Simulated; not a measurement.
Values are calculated unless marked as measured or tabulated.
All-electron atom: Fm3+ in [Rn] 5f11. Code: a radial shooting solver on a logarithmic mesh with Libxc functionals. Model: scalar-relativistic Kohn-Sham, B86b exchange with PBE correlation, spin-polarised, spherical densities, point nucleus; open shells are filled with parallel spins first (spin-orbit coupling, left out, can overturn this in heavy ions).

Unscreened Slater integrals over Kohn-Sham orbitals (cm^-1). They are taken over the spin-up orbitals.

integral    value
F0(5f,5f)  189340
F2(5f,5f)   94006
F4(5f,5f)   61423
F6(5f,5f)   45122
F0(5f,6p)  146070
F2(5f,6p)   63113
G2(5f,6p)   39512
G4(5f,6p)   29442
F0(5f,6s)  170380
G3(5f,6s)   51952
F0(6p,6p)  127960
F2(6p,6p)   70123
F0(6p,6s)  140530
G1(6p,6s)   85550
F0(6s,6s)  159850

Derived for the open shells (J is the average intra-shell exchange parameter used in DFT+U). 5f: F4/F2 = 0.653, F6/F2 = 0.480, J = (286 F2 + 195 F4 + 250 F6)/6435 = 7792 cm^-1.

Time and hardware: the calculation behind this took 0.59 s of wall time on one thread (processor not recorded).
